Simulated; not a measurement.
Species: the polonium ion Po+. Configuration: [Hg] 6p3. All-electron calculation, scalar-relativistic Kohn-Sham, LDA (Slater exchange, VWN5 correlation), spin-polarised, spherical densities, finite nucleus; open shells are filled with parallel spins first (spin-orbit coupling, left out, can overturn this in heavy ions); Fermi nuclear charge, rms radius 5.5628 fm. Program: a radial shooting solver on a logarithmic mesh with Libxc functionals.

X-ray form factor f0, the Fourier transform of the density (f0(0) = 83):

sin(theta)/lambda (1/angstrom),f0 (electrons)
0.05,81.894
0.1,78.972
0.15,75.077
0.2,70.931
0.25,66.904
0.3,63.111
0.4,56.255
0.5,50.334
0.6,45.301
0.8,37.375
1,31.284
1.25,25.265
1.5,20.786
2,15.634

Timing: the calculation behind this took 1.5 s of wall time on one thread (processor not recorded).
